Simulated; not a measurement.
Li III, 1 electrons, occupied as 2p1 (not the ground configuration). All-electron calculation, scalar-relativistic Kohn-Sham, PBEsol, spin-unpolarised, spherical densities, finite nucleus; Fermi nuclear charge, rms radius 2.444 fm; without spin polarisation the odd electron is poorly described. Program: a radial shooting solver on a logarithmic mesh with Libxc functionals.

Normalised radial functions P(r) = r R(r), r in bohr:

r,1s
0.0267,0.2512
0.02939,0.2743
0.03235,0.2993
0.03533,0.3239
0.03889,0.3527
0.0428,0.3837
0.04712,0.4170
0.05145,0.4495
0.05664,0.4871
0.06234,0.5271
0.06808,0.5658
0.07494,0.6101
0.08249,0.6566
0.09007,0.7009
0.09915,0.7508
0.1091,0.8021
0.1192,0.8500
0.1312,0.9026
0.1444,0.9550
0.1577,1.0023
0.1736,1.0521
0.1911,1.0992
0.2086,1.1391
0.2297,1.1780
0.2528,1.2109
0.2761,1.2347
0.3039,1.2525
0.3345,1.2604
0.3682,1.2571
0.4021,1.2431
0.4426,1.2150
0.4872,1.1731
0.532,1.1227
0.5856,1.0553
0.6446,0.9763
0.7039,0.8953
0.7748,0.7998
0.8529,0.6998
0.9314,0.6068
1.025,0.5070
1.128,0.4120
1.232,0.3317
1.356,0.2536
1.493,0.1869
1.63,0.1364
1.795,0.0927
1.976,0.0600
2.157,0.0384
2.375,0.0223
2.614,0.0122
2.877,0.0062
3.142,0.0031
3.459,0.0014
3.807,0.0005
4.157,0.0002
4.576,0.0001
5.037,0.0000
5.501,0.0000
6.055,0.0000

1s (empty): eigenvalue -112.05 eV, 0 radial nodes, <r> = 0.510 bohr, 90 % of the charge inside 0.905 bohr.

The calculation behind this needed 0.03 s on one thread of Intel Xeon Platinum 8375C. The host was shared, so the time is rough.
